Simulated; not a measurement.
All-electron atom: Am75+ in [Ar] 3d2 (the NIST ground configuration). Method: scalar-relativistic Kohn-Sham, PBE, spin-unpolarised, spherical densities, point nucleus; computed with a radial shooting solver on a logarithmic mesh with Libxc functionals.

Normalised radial functions P(r) = r R(r), r in bohr:

```
   r/bohr * 2p (the largest magnitude, 4.29, reaches the edge; | marks zero)
 0.001198 |*
 0.001703 |*
 0.002422 | *
 0.003444 |   *
 0.004858 |      *
 0.006908 |          *
 0.009822 |                 *
  0.01397 |                           *
  0.01986 |                                       *
  0.02824 |                                                 *
  0.03983 |                                                      *
  0.05664 |                                               *
  0.08053 |                              *
   0.1145 |            *
   0.1628 |  *
   0.2297 *
   0.3266 *
   0.4643 *
   0.6603 *
```

2p: eigenvalue -25720 eV, 0 radial nodes, <r> = 0.0509 bohr, 90 % of the charge inside 0.0832 bohr.

Run time: the run behind this took 0.12 s on one thread (processor not recorded).
